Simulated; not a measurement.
A set of 12 reactions (group exchange), with CCSD(T)/CBS values in kJ/mol:

| reaction | ΔE |
| --- | --- |
| `N/C=N\CC=O` + `[CH3][SnH3]` → `[CH3][SnH2][CH]=O` + `C/N=C\N` | 25.3 |
| `[AlH2][CH]1O[SiH2]1` + `N=C(O)Br` → `N=[C](O)[AlH2]` + `BrC1O[SiH2]1` | -18.8 |
| `[CH3][Sn]([CH3])([CH3])[I]` + CH₄ → `[CH3][Sn]([CH3])([CH3])[CH3]` + HI | 160.7 |
| `CS[SiH2][SeH]` + `C[SiH2]N` → `N[SiH2]C[SeH]` + `CS[SiH3]` | 110.2 |
| `C=N[CH2][GeH3]` + `C[SiH](F)Cl` → `C[SiH](Cl)[GeH3]` + `C=NCF` | 179.1 |
| `B[SiH2]CBr` + `B[SiH2]C` → `B[SiH2]B[SiH2]C` + `CBr` | -9.6 |
| `C=C([SiH3])[SeH]` + `O[SiH3]` → `C=C([SiH3])[SiH2]O` + H₂Se | -42.8 |
| `[OH][GeH2][CH2]Cl` + `BN=C` → `C=NBCCl` + `[OH][GeH3]` | -12.4 |
| `N[Si](O)(Cl)Cl` + `C=NC(C)(N)F` → `C[Si](N)(Cl)Cl` + `C=NC(N)(O)F` | 104.3 |
| `B[SiH](F)CC` + `CC(Cl)I` → `B[SiH](F)I` + `CCC(C)Cl` | -130.2 |
| `C[NH][Al]([F])[Cl]` + `[AlH2][SiH2]Cl` → `C[SiH]([AlH2])Cl` + `[NH2][Al]([F])[Cl]` | -89.2 |
| `OC[SiH2][SbH2]` + `NBO` → `NB(O)CO` + `[SiH3][SbH2]` | -4.3 |

Program: an electronic-structure code. Geometries: PBE0-D4/def2-TZVP. ΔE: electronic, gas phase. CCSD(T)/CBS adds triple-zeta CCSD(T) − MP2 to the extrapolated MP2 energy (def2 sets, frozen cores). This one scheme is used for every species. Double bonds are as drawn, so ΔE can hold a change between cis and trans. DFT in def2-TZVPP. B3LYP here is the variant with VWN-RPA as its local correlation; programs differ in this. Elements past krypton have def2 core potentials. For Br, Ge, I, Sb, Se, Sn outer-core shells are correlated without core-valence functions, which leaves a few kJ/mol of doubt a bond. Scalar relativity is left out up to krypton. Each species was taken in one conformer, which may not be the lowest. Close contacts that the SMILES don't draw, and that count in the energies: I···B 2.62 Å in `B[SiH](F)I`.

Q: Give the mean, mean absolute and largest difference (level minus CCSD(T)/CBS, kJ/mol) for: PBE-D4, r2SCAN-D4, PBE0-D4, ωB97X-V, ωB97M-V, PBE0, B3LYP, MP2/def2-TZVPP, SCS-MP2/def2-TZVPP, CCSD(T)/def2-TZVPP, HF/def2-QZVPP, MP2/def2-QZVPP, SCS-MP2/def2-QZVPP, CCSD/CBS(def2). (Best estimate.)

A: the program gave:
| level | mean | mean absolute | largest |
| --- | --- | --- | --- |
| PBE-D4 | -5.6 | 8.3 | -27.8 |
| r2SCAN-D4 | -2.6 | 5.6 | -12.5 |
| PBE0-D4 | -4.1 | 6.8 | -21.7 |
| ωB97X-V | -1.9 | 4.4 | -13.7 |
| ωB97M-V | -2.0 | 3.5 | -8.3 |
| PBE0 | -4.0 | 6.5 | -21.1 |
| B3LYP | -1.3 | 4.0 | -11.9 |
| MP2/def2-TZVPP | 2.0 | 3.9 | 11.4 |
| SCS-MP2/def2-TZVPP | 2.3 | 4.1 | 8.7 |
| CCSD(T)/def2-TZVPP | -1.3 | 3.2 | -12.3 |
| HF/def2-QZVPP | 3.6 | 8.5 | 23.0 |
| MP2/def2-QZVPP | 2.9 | 4.5 | 13.6 |
| SCS-MP2/def2-QZVPP | 3.1 | 3.8 | 10.0 |
| CCSD/CBS(def2) | 0.5 | 1.6 | 4.6 |

The largest T1 diagnostic in the set is 0.016, for `BN=C` (customary mark 0.02).

CCSD(T)/CBS is a level of theory with its own doubt, and the functionals carry their triple-zeta basis error, so these figures describe this set and don't rank the functionals.

Wall-clock times of runs on species here (2 to 17 atoms): PBE-D4/def2-TZVPP single point (48 runs), 0.3 to 5.5 s each on 2 to 4 threads, plus one NVIDIA H100 GPU for 2 of the runs; CCSD(T)/def2-QZVPP single point (7 runs), 2.6 to 29 s each on 2 to 4 threads, plus one NVIDIA H100 GPU for 3 of the runs; MP2/def2-QZVPP single point (41 runs), 4.3 to 43 s each on 2 to 4 threads, plus one NVIDIA H100 GPU for 2 of the runs; PBE0-D4/def2-TZVP vibrational analysis (33 runs), 1.7 s to 4.2 min each on 2 to 4 threads, plus one NVIDIA H100 GPU for one of the runs. They ran on various AMD EPYC, Arm Neoverse and Intel Xeon processors (where recorded). Some hosts and some GPUs were shared, so the times are rough. The program was a development build.
